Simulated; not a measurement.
## Molecular dynamics of BClH$_{2}$O$_{2}$

input.yaml

```yaml
crystal:
  periodic: [false, false, false]
  atoms:
    - { symbol: B, position_ang: [0.068456, -0.244166, 0.073657] }
    - { symbol: Cl, position_ang: [-0.224383, 0.128679, 1.787659] }
    - { symbol: O, position_ang: [1.343262, -0.282114, -0.357446] }
    - { symbol: H, position_ang: [1.392436, -0.492059, -1.2967] }
    - { symbol: O, position_ang: [-0.964444, -0.482291, -0.769336] }
    - { symbol: H, position_ang: [-1.825227, -0.426649, -0.344233] }
basis:
  gaussian: { orbitals: def2-SVP }
hamiltonian:
  xc: r2scanh
md:
  timestep: 0.5
  n_steps: 300
  ensemble: nvt_langevin
  temperature: 300.0
  initial_velocities: maxwell_boltzmann
  seed: 125867
  friction: 0.001
```

Run as:

```bash
$ dft run input.yaml --threads 1 --pin off --max-ram 2048MiB --backend cpu --events-out ev --progress --plain --runs-dir out
```

It starts from a relaxed structure.

Output, in part (one step line in 4, the closing report, with atoms numbered from 0):

```
md step     0: t =     0.00 fs  T =   250.0 K  F+E_penalty+E_count = -17318.72737523 eV  E_kin = 0.193890 eV  (24 SCF iters)
md step     4: t =     2.00 fs  T =   144.7 K  F+E_penalty+E_count = -17318.65269792 eV  E_kin = 0.112239 eV  (30 SCF iters)
md step     8: t =     4.00 fs  T =   174.2 K  F+E_penalty+E_count = -17318.68548931 eV  E_kin = 0.135102 eV  (29 SCF iters)
md step    12: t =     6.00 fs  T =    75.5 K  F+E_penalty+E_count = -17318.59875611 eV  E_kin = 0.058563 eV  (23 SCF iters)
md step    16: t =     8.00 fs  T =    99.2 K  F+E_penalty+E_count = -17318.62348369 eV  E_kin = 0.076918 eV  (29 SCF iters)
md step    20: t =    10.00 fs  T =    56.2 K  F+E_penalty+E_count = -17318.58768366 eV  E_kin = 0.043597 eV  (30 SCF iters)
md step    24: t =    12.00 fs  T =   108.4 K  F+E_penalty+E_count = -17318.62943389 eV  E_kin = 0.084063 eV  (30 SCF iters)
md step    28: t =    14.00 fs  T =    98.9 K  F+E_penalty+E_count = -17318.62776831 eV  E_kin = 0.076726 eV  (30 SCF iters)
md step    32: t =    16.00 fs  T =   121.0 K  F+E_penalty+E_count = -17318.64134913 eV  E_kin = 0.093868 eV  (30 SCF iters)
md step    36: t =    18.00 fs  T =   156.0 K  F+E_penalty+E_count = -17318.66713831 eV  E_kin = 0.120970 eV  (30 SCF iters)
md step    40: t =    20.00 fs  T =   124.8 K  F+E_penalty+E_count = -17318.62940047 eV  E_kin = 0.096752 eV  (30 SCF iters)
md step    44: t =    22.00 fs  T =   126.2 K  F+E_penalty+E_count = -17318.63382666 eV  E_kin = 0.097852 eV  (29 SCF iters)
md step    48: t =    24.00 fs  T =    66.6 K  F+E_penalty+E_count = -17318.59083720 eV  E_kin = 0.051648 eV  (23 SCF iters)
md step    52: t =    26.00 fs  T =   123.9 K  F+E_penalty+E_count = -17318.63930711 eV  E_kin = 0.096082 eV  (30 SCF iters)
md step    56: t =    28.00 fs  T =    92.9 K  F+E_penalty+E_count = -17318.61265477 eV  E_kin = 0.072077 eV  (30 SCF iters)
md step    60: t =    30.00 fs  T =   189.0 K  F+E_penalty+E_count = -17318.67549738 eV  E_kin = 0.146564 eV  (29 SCF iters)
md step    64: t =    32.00 fs  T =   139.8 K  F+E_penalty+E_count = -17318.63357483 eV  E_kin = 0.108455 eV  (30 SCF iters)
md step    68: t =    34.00 fs  T =   210.7 K  F+E_penalty+E_count = -17318.69130003 eV  E_kin = 0.163385 eV  (30 SCF iters)
md step    72: t =    36.00 fs  T =   134.8 K  F+E_penalty+E_count = -17318.63093841 eV  E_kin = 0.104581 eV  (30 SCF iters)
md step    76: t =    38.00 fs  T =   147.9 K  F+E_penalty+E_count = -17318.64325912 eV  E_kin = 0.114739 eV  (30 SCF iters)
md step    80: t =    40.00 fs  T =    59.9 K  F+E_penalty+E_count = -17318.57364666 eV  E_kin = 0.046485 eV  (30 SCF iters)
md step    84: t =    42.00 fs  T =   104.4 K  F+E_penalty+E_count = -17318.60683096 eV  E_kin = 0.080977 eV  (30 SCF iters)
md step    88: t =    44.00 fs  T =   112.5 K  F+E_penalty+E_count = -17318.60751133 eV  E_kin = 0.087237 eV  (25 SCF iters)
md step    92: t =    46.00 fs  T =   174.5 K  F+E_penalty+E_count = -17318.66424812 eV  E_kin = 0.135359 eV  (30 SCF iters)
md step    96: t =    48.00 fs  T =   173.7 K  F+E_penalty+E_count = -17318.66067445 eV  E_kin = 0.134691 eV  (30 SCF iters)
md step   100: t =    50.00 fs  T =   161.0 K  F+E_penalty+E_count = -17318.65223594 eV  E_kin = 0.124897 eV  (30 SCF iters)
md step   104: t =    52.00 fs  T =   199.4 K  F+E_penalty+E_count = -17318.67718704 eV  E_kin = 0.154608 eV  (30 SCF iters)
md step   108: t =    54.00 fs  T =   121.6 K  F+E_penalty+E_count = -17318.60954406 eV  E_kin = 0.094319 eV  (30 SCF iters)
md step   112: t =    56.00 fs  T =   137.6 K  F+E_penalty+E_count = -17318.63082901 eV  E_kin = 0.106720 eV  (29 SCF iters)
md step   116: t =    58.00 fs  T =    77.3 K  F+E_penalty+E_count = -17318.57821591 eV  E_kin = 0.059912 eV  (23 SCF iters)
md step   120: t =    60.00 fs  T =   159.6 K  F+E_penalty+E_count = -17318.64093931 eV  E_kin = 0.123794 eV  (30 SCF iters)
md step   124: t =    62.00 fs  T =   106.4 K  F+E_penalty+E_count = -17318.59079845 eV  E_kin = 0.082524 eV  (30 SCF iters)
md step   128: t =    64.00 fs  T =   210.5 K  F+E_penalty+E_count = -17318.67134323 eV  E_kin = 0.163225 eV  (28 SCF iters)
md step   132: t =    66.00 fs  T =   115.5 K  F+E_penalty+E_count = -17318.60242914 eV  E_kin = 0.089598 eV  (30 SCF iters)
md step   136: t =    68.00 fs  T =   178.3 K  F+E_penalty+E_count = -17318.65251154 eV  E_kin = 0.138286 eV  (30 SCF iters)
md step   140: t =    70.00 fs  T =    95.9 K  F+E_penalty+E_count = -17318.58868351 eV  E_kin = 0.074355 eV  (30 SCF iters)
md step   144: t =    72.00 fs  T =   123.2 K  F+E_penalty+E_count = -17318.61253904 eV  E_kin = 0.095585 eV  (30 SCF iters)
md step   148: t =    74.00 fs  T =    86.5 K  F+E_penalty+E_count = -17318.58438348 eV  E_kin = 0.067108 eV  (30 SCF iters)
md step   152: t =    76.00 fs  T =   127.0 K  F+E_penalty+E_count = -17318.61315526 eV  E_kin = 0.098470 eV  (30 SCF iters)
md step   156: t =    78.00 fs  T =   190.3 K  F+E_penalty+E_count = -17318.66343945 eV  E_kin = 0.147600 eV  (29 SCF iters)
md step   160: t =    80.00 fs  T =   176.3 K  F+E_penalty+E_count = -17318.64751965 eV  E_kin = 0.136700 eV  (28 SCF iters)
md step   164: t =    82.00 fs  T =   195.3 K  F+E_penalty+E_count = -17318.66034632 eV  E_kin = 0.151449 eV  (30 SCF iters)
md step   168: t =    84.00 fs  T =   123.2 K  F+E_penalty+E_count = -17318.59521498 eV  E_kin = 0.095539 eV  (30 SCF iters)
md step   172: t =    86.00 fs  T =   181.4 K  F+E_penalty+E_count = -17318.64136138 eV  E_kin = 0.140653 eV  (30 SCF iters)
md step   176: t =    88.00 fs  T =    94.1 K  F+E_penalty+E_count = -17318.56493563 eV  E_kin = 0.072970 eV  (23 SCF iters)
md step   180: t =    90.00 fs  T =   162.7 K  F+E_penalty+E_count = -17318.62047041 eV  E_kin = 0.126168 eV  (30 SCF iters)
md step   184: t =    92.00 fs  T =    82.2 K  F+E_penalty+E_count = -17318.55283650 eV  E_kin = 0.063726 eV  (30 SCF iters)
md step   188: t =    94.00 fs  T =   153.9 K  F+E_penalty+E_count = -17318.61792713 eV  E_kin = 0.119388 eV  (30 SCF iters)
md step   192: t =    96.00 fs  T =   118.4 K  F+E_penalty+E_count = -17318.59255667 eV  E_kin = 0.091828 eV  (30 SCF iters)
md step   196: t =    98.00 fs  T =   213.1 K  F+E_penalty+E_count = -17318.66352889 eV  E_kin = 0.165303 eV  (29 SCF iters)
md step   200: t =   100.00 fs  T =   160.0 K  F+E_penalty+E_count = -17318.62825639 eV  E_kin = 0.124065 eV  (30 SCF iters)
md step   204: t =   102.00 fs  T =   185.3 K  F+E_penalty+E_count = -17318.65135118 eV  E_kin = 0.143676 eV  (30 SCF iters)
md step   208: t =   104.00 fs  T =   168.9 K  F+E_penalty+E_count = -17318.63986846 eV  E_kin = 0.131008 eV  (30 SCF iters)
md step   212: t =   106.00 fs  T =   144.9 K  F+E_penalty+E_count = -17318.62069746 eV  E_kin = 0.112381 eV  (30 SCF iters)
md step   216: t =   108.00 fs  T =   142.1 K  F+E_penalty+E_count = -17318.61337690 eV  E_kin = 0.110202 eV  (30 SCF iters)
md step   220: t =   110.00 fs  T =   111.4 K  F+E_penalty+E_count = -17318.58816510 eV  E_kin = 0.086425 eV  (30 SCF iters)
md step   224: t =   112.00 fs  T =   180.5 K  F+E_penalty+E_count = -17318.63938498 eV  E_kin = 0.139972 eV  (30 SCF iters)
md step   228: t =   114.00 fs  T =   144.6 K  F+E_penalty+E_count = -17318.61036734 eV  E_kin = 0.112125 eV  (30 SCF iters)
md step   232: t =   116.00 fs  T =   210.5 K  F+E_penalty+E_count = -17318.66114232 eV  E_kin = 0.163229 eV  (30 SCF iters)
md step   236: t =   118.00 fs  T =   155.1 K  F+E_penalty+E_count = -17318.60899754 eV  E_kin = 0.120270 eV  (30 SCF iters)
md step   240: t =   120.00 fs  T =   192.2 K  F+E_penalty+E_count = -17318.63734944 eV  E_kin = 0.149036 eV  (30 SCF iters)
md step   244: t =   122.00 fs  T =    96.0 K  F+E_penalty+E_count = -17318.55528341 eV  E_kin = 0.074485 eV  (29 SCF iters)
md step   248: t =   124.00 fs  T =   128.9 K  F+E_penalty+E_count = -17318.58360064 eV  E_kin = 0.099982 eV  (25 SCF iters)
md step   252: t =   126.00 fs  T =    78.4 K  F+E_penalty+E_count = -17318.53895484 eV  E_kin = 0.060772 eV  (30 SCF iters)
md step   256: t =   128.00 fs  T =   158.6 K  F+E_penalty+E_count = -17318.60273022 eV  E_kin = 0.122972 eV  (30 SCF iters)
md step   260: t =   130.00 fs  T =   178.6 K  F+E_penalty+E_count = -17318.61762784 eV  E_kin = 0.138493 eV  (30 SCF iters)
md step   264: t =   132.00 fs  T =   229.6 K  F+E_penalty+E_count = -17318.66403794 eV  E_kin = 0.178072 eV  (29 SCF iters)
md step   268: t =   134.00 fs  T =   199.2 K  F+E_penalty+E_count = -17318.64607738 eV  E_kin = 0.154457 eV  (29 SCF iters)
md step   272: t =   136.00 fs  T =   188.2 K  F+E_penalty+E_count = -17318.64326963 eV  E_kin = 0.145932 eV  (30 SCF iters)
md step   276: t =   138.00 fs  T =   201.9 K  F+E_penalty+E_count = -17318.65531330 eV  E_kin = 0.156569 eV  (30 SCF iters)
md step   280: t =   140.00 fs  T =   156.2 K  F+E_penalty+E_count = -17318.61069653 eV  E_kin = 0.121111 eV  (29 SCF iters)
md step   284: t =   142.00 fs  T =   149.2 K  F+E_penalty+E_count = -17318.60436507 eV  E_kin = 0.115749 eV  (30 SCF iters)
md step   288: t =   144.00 fs  T =    93.3 K  F+E_penalty+E_count = -17318.55522369 eV  E_kin = 0.072365 eV  (30 SCF iters)
md step   292: t =   146.00 fs  T =   158.4 K  F+E_penalty+E_count = -17318.60060811 eV  E_kin = 0.122880 eV  (30 SCF iters)
md step   296: t =   148.00 fs  T =   131.5 K  F+E_penalty+E_count = -17318.57488233 eV  E_kin = 0.102010 eV  (29 SCF iters)
md step   300: t =   150.00 fs  T =   203.2 K  F+E_penalty+E_count = -17318.64086693 eV  E_kin = 0.157587 eV  (25 SCF iters)
Total energy: -17318.64087339 eV, -636.4483131008 hartree
Atom 0 at    -0.011590    -0.201947     0.218191 Å, force     0.839757     0.968447     0.425429 eV/Å
Atom 1 at    -0.211959     0.199148     1.941830 Å, force     0.026126    -0.206112    -0.013093 eV/Å
Atom 2 at     1.249099    -0.257541    -0.287171 Å, force    -0.448523    -0.501126     0.080603 eV/Å
Atom 3 at     1.191064    -0.517900    -1.217795 Å, force     0.159803     0.154312     0.120321 eV/Å
Atom 4 at    -1.052219    -0.250281    -0.610358 Å, force    -0.670566    -0.420684    -0.988416 eV/Å
Atom 5 at    -1.953708    -0.142700    -0.305347 Å, force     0.093402     0.005162     0.375157 eV/Å
Dipole moment:    -0.365345    -0.122629    -0.390252 e Å
```

The run went to its last step. The mean temperature of the second half is 48 % below the set value. A run of 0.15 ps of so small a system gives no equilibrium averages.

The same pairs are bonded in the first frame and the last. Pairs count as bonded within 1.25 times the sum of covalent radii (0.12 Å more for H–H).

Last frame:

```xyz
6
Properties=species:S:1:pos:R:3
B -0.012 -0.202 0.218
Cl -0.212 0.199 1.942
O 1.249 -0.258 -0.287
H 1.191 -0.518 -1.218
O -1.052 -0.250 -0.610
H -1.954 -0.143 -0.305
```

Time of the run: 16 min on 1 thread of Arm Neoverse V1, on a shared host, peak memory 0.14 GiB.
